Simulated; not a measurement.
## Four-centre ligand exchange

Start structure (C3H17NOSi3, singlet), relaxed at PBE0-D4/def2-TZVP:

```
atom    x (Å)    y (Å)    z (Å)
 Si1  -0.2959  -0.7718  -0.3668
  C2  -0.2933  -1.6596   1.2738
  C3   0.2228  -1.9425  -1.7330
  C4  -2.0032  -0.1091  -0.7186
  N5   0.8678   0.5547  -0.3302
 Si6   2.5619   0.1775  -0.3477
 Si7   0.4767   2.2302  -0.2556
  H8  -2.3161   1.8799   2.9130
  O9  -1.6438   1.3246   2.5122
 H10  -0.9642  -2.5232   1.2428
 H11   0.7039  -2.0224   1.5350
 H12  -0.6405  -0.9898   2.0644
 H13  -0.4766  -2.7810  -1.7964
 H14   0.2318  -1.4375  -2.7024
 H15   1.2180  -2.3620  -1.5618
 H16  -2.7009  -0.9508  -0.7656
 H17  -2.0577   0.4244  -1.6701
 H18  -2.3393   0.5548   0.0812
 H19   3.1322   0.2001  -1.7222
 H20   2.7833  -1.1764   0.2244
 H21   3.3026   1.1734   0.4739
 H22   0.3997   2.7428   1.1501
 H23  -0.8184   2.5328  -0.9098
 H24   1.5559   3.0150  -0.9149
 H25  -0.9073   1.9155   2.3244
```

The step: C₃H₁₅NSi₃ (C[Si](C)(C)N([SiH3])[SiH3]) + H₂O → C₂H₁₃NOSi₃ (C[Si](C)(O)N([SiH3])[SiH3]) + CH₄; bonds formed: Si1–O9, C2–H8; bonds broken: Si1–C2, H8–O9. Computed with an electronic-structure code (basis: def2-TZVPP and def2-QZVPP); correlated methods freeze the cores. Extrapolation: Hartree–Fock as exp(−7.88 √X), correlation as X^−2.97. Energies below are by CCSD(T) at an estimated basis limit (MP2 extrapolated from triple and quadruple zeta, plus CCSD(T) − MP2 in triple zeta).

**Question.** What are the electronic barrier and the energy of the step, from the start structure to the end structure? (An estimate is asked for; the value comes from the calculation.)

**Answer.** Computed: Barrier 207.8 kJ/mol; step energy -108.3 kJ/mol (downhill); reverse barrier, their difference, 316.1 kJ/mol. Barrier and step energy count from the start structure, the reverse barrier from the end structure.

The saddle point: One imaginary mode of 1202i cm⁻¹.
```
  pair  start (Å)  saddle (Å)  end (Å)
Si1–O9       3.81        1.98     1.65
 C2–H8       4.39        1.34     1.09
Si1–C2       1.87        2.22     4.17
 H8–O9       0.96        1.25     2.63
```

Zero-point energy (harmonic, PBE0-D4): ZPE is 503.6 kJ/mol at the start and 499.2 kJ/mol at the saddle, so the barrier goes from 207.8 to 203.4 kJ/mol.

T1 diagnostic: at most 0.012.

For scale, one of the runs: CCSD(T)/def2-TZVPP, 519 basis functions, launched by `dft run in.yaml --threads 4 --pin off --events-out ev --progress --plain --max-ram 66560MiB --backend cuda --devices 0, --max-vram 37GiB`. The run took 57 s on 4 CPU threads of an AMD EPYC 7R13 and a share of one NVIDIA H100 (shared host), with 2.7 GiB of host memory at its peak.
